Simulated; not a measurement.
All-electron atom: Fr48+ in [Kr] 4d3.

All-electron calculation, Dirac Kohn-Sham, PBE, spin-unpolarised, spherical densities, point nucleus; open shells are shared between the two j in proportion to 2j + 1. Program: a radial shooting solver on a logarithmic mesh with Libxc functionals.

Energy parts (eV):
part                       energy
total                  -617978.54
kinetic                 745768.91
electron-nucleus      -1481219.28
Hartree                 126584.20
exchange-correlation     -9112.37

Orbitals (lengths in bohr, moments of r in powers of bohr):
| orbital | occ. | eigenvalue (eV) | <r> |
|---|---|---|---|
| 1s1/2 | 2 | -103628.2 | 0.01479 |
| 2s1/2 | 2 | -20910.33 | 0.06140 |
| 2p1/2 | 2 | -20214.94 | 0.05008 |
| 2p3/2 | 4 | -17302.27 | 0.05962 |
| 3s1/2 | 2 | -6898.949 | 0.1581 |
| 3p1/2 | 2 | -6591.843 | 0.1488 |
| 3p3/2 | 4 | -5912.671 | 0.1652 |
| 3d3/2 | 4 | -5429.719 | 0.1428 |
| 3d5/2 | 6 | -5287.133 | 0.1477 |
| 4s1/2 | 2 | -3167.779 | 0.3202 |
| 4p1/2 | 2 | -3032.196 | 0.3158 |
| 4p3/2 | 4 | -2813.066 | 0.3404 |
| 4d3/2 | 1.2 | -2603.372 | 0.3275 |
| 4d5/2 | 1.8 | -2557.617 | 0.3343 |

The highest occupied level is 4d5/2 at -2557.6 eV. The density falls to 0.001 e/bohr^3 at r = 0.90 bohr. For comparison, the ionisation energy in NIST's Atomic Spectra Database is 2631 eV (theoretical). In exact Kohn-Sham theory the highest level is minus the ionisation energy, but local and semilocal functionals leave it too shallow, through self-interaction and a potential that decays too fast; potentials with the right tail come closer. Summed over all electrons, <r^2> = 1.877 bohr^2, which gives a Langevin (diamagnetic) susceptibility term of -1.49 x 10^-6 cm^3/mol.

Beside tabulated values, note that spin-unpolarised runs miss the spin-polarisation part of the exchange energy of open shells.

Cost: the calculation behind this needed 0.1 s (wall time) on one thread (processor not recorded).
